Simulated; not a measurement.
Reaction: CH3Si (SMILES [CH]=[SiH2], doublet) → CH3Si (SMILES C=[SiH], doublet)
Each species at its own B3LYP-D3(BJ)/def2-TZVP minimum.

Total energies in hartree. Radicals and triplets start from unrestricted determinants; spin-orbit coupling is neglected. Cores are frozen in correlated methods. No relativity. The UHF reference of CH3Si ([CH]=[SiH2], doublet) is spin-contaminated (<S^2> up to 0.40 over the pure value in the sets run). The UHF reference of CH3Si (C=[SiH], doublet) is spin-contaminated (<S^2> up to 0.44 over the pure value in the sets run).

```csv
species,HF/cc-pV(T+d)Z,CCSD(T)/cc-pV(T+d)Z,HF/cc-pV(Q+d)Z,CCSD(T)/cc-pV(Q+d)Z,CCSDT(Q)/cc-pV(T+d)Z
"1: CH3Si (SMILES [CH]=[SiH2], doublet)",-328.45500,-328.74784,-328.46117,-328.76914,-328.75101
"2: CH3Si (SMILES C=[SiH], doublet)",-328.47806,-328.77897,-328.48384,-328.79974,-328.78234
```

Problem. Work out the isomerisation energy (enthalpy at 298 K, B3LYP-D3(BJ) rigid-rotor harmonic-oscillator terms) in kcal/mol: take Hartree-Fock from cc-pV(Q+d)Z, extrapolate the CCSD(T) correlation energy as X^-3 (X = 3, 4), and add CCSDT(Q) - CCSD(T) in cc-pV(T+d)Z. The further terms named in the bracket sum to +0.00295 hartree. 1 hartree = 627.51 kcal/mol.

Solution. 
Species 1: correlation (64·(-0.30797) - 27·(-0.29284))/37 = -0.31901; step -0.00317; E1 = -328.46117 + (-0.31901) + (-0.00317) = -328.78335
Species 2: correlation (64·(-0.31590) - 27·(-0.30091))/37 = -0.32684; step -0.00337; E2 = -328.48384 + (-0.32684) + (-0.00337) = -328.81405
-1·E1 +1·E2 +0.00295 = -0.02775 hartree = -17.4 kcal/mol.
